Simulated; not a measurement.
Relaxing a trial structure of C2H5Al2

The starting geometry of this gas-phase doublet was optimised with GFN2-xTB.

```xyz
9

C    -0.5674   -0.0387   -0.8289
C     0.1234   -1.0403   -0.3104
Al   -0.1691   -3.0472   -0.0948
Al    1.8552   -1.6123    0.6702
H     0.9644   -2.4798    1.7933
H    -1.5422   -0.1451   -1.2930
H    -0.1927    0.9793   -0.8231
H     3.0540   -0.7098    1.1097
H     2.0732   -2.8840   -0.4009
```

Q: Where would you expect an optimisation with PBE0-D3(BJ)/def2-SVP to take it?

A: New bonds form, giving a structure with H5 bridging Al3 and Al4, H9 bridging Al4 and Al3, given below by its coordinates. Contacts that close: Al3–H5 (2.27 → 1.84 Å), Al3–H9 (2.27 → 1.84 Å).

The energy falls by 0.36 eV over 9 steps:

| step | E − E(last) (eV) |
| --- | --- |
| 1 | 0.358 |
| 2 | 0.096 |
| 3 | 0.070 |
| 4 | 0.010 |
| 5 | 0.007 |
| 6 | 0.001 |
| 7 | 0.000 |
| 8 | 0.000 |
| 9 | 0.000 |

Final geometry (Å):

```json
{"atom": "C", "x (Å)": "-0.5776", "y (Å)": "-0.0401", "z (Å)": "-0.8343"}
{"atom": "C", "x (Å)": "0.1390", "y (Å)": "-1.0216", "z (Å)": "-0.2980"}
{"atom": "Al", "x (Å)": "0.0696", "y (Å)": "-3.0054", "z (Å)": "0.0239"}
{"atom": "Al", "x (Å)": "1.8369", "y (Å)": "-1.4534", "z (Å)": "0.6322"}
{"atom": "H", "x (Å)": "0.8797", "y (Å)": "-2.5428", "z (Å)": "1.6127"}
{"atom": "H", "x (Å)": "-1.5608", "y (Å)": "-0.2065", "z (Å)": "-1.2980"}
{"atom": "H", "x (Å)": "-0.2304", "y (Å)": "1.0038", "z (Å)": "-0.8476"}
{"atom": "H", "x (Å)": "3.1734", "y (Å)": "-0.8148", "z (Å)": "1.1886"}
{"atom": "H", "x (Å)": "1.8689", "y (Å)": "-2.8972", "z (Å)": "-0.3572"}
```

Frequencies at the end are all real (lowest 228 cm⁻¹). Open shells are spin-unrestricted. Run with an electronic-structure code, 32 s on 2 threads of Arm Neoverse V2, with other jobs on the host.
